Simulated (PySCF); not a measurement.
Bonds: Cu1-S2 2.261 Å, S2-C3 1.847 Å, S2-C6 1.837 Å, C3-C4 1.525 Å, C4-C5 1.524 Å, C5-C6 1.519 Å. Cu1 carries H15; C3 carries H7, H8; C4 carries H9, H10; C5 carries H11, H12; C6 carries H13, H14.

Geometry: PBE0-D3(BJ)/def2-SVP; GIAO absolute shieldings from PySCF, gas phase, non-relativistic, averaged over equivalent atoms.

At PBE/pcSseg-1 (pcSseg-2 on Cu) (210 basis functions, 59 s wall time on 1 thread of an Arm Neoverse V1, shared host):
```tsv
atoms	σ (ppm)
Cu1	1127.5
S2	482.4
C3/C6	138.0
C4/C5	144.4
H7/H8/H13/H14	28.18
H9/H10/H11/H12	29.16
H15	30.11
```

**Question.** Estimate the result of repeating the calculation with PBE0/pcSseg-1 (pcSseg-2 on Cu).

**Answer.** 
```tsv
atoms	σ at PBE0/pcSseg-1 (pcSseg-2 on Cu)	change
Cu1	1329.3	+201.8
S2	526.5	+44.1
C3/C6	145.6	+7.6
C4/C5	150.9	+6.5
H7/H8/H13/H14	28.35	+0.17
H9/H10/H11/H12	29.35	+0.19
H15	29.88	-0.23
```

The largest change is at Cu1 (Cu bonded to S, H). Cost: 210 basis functions, 51 s wall time on 1 thread of an Arm Neoverse V1, shared host.
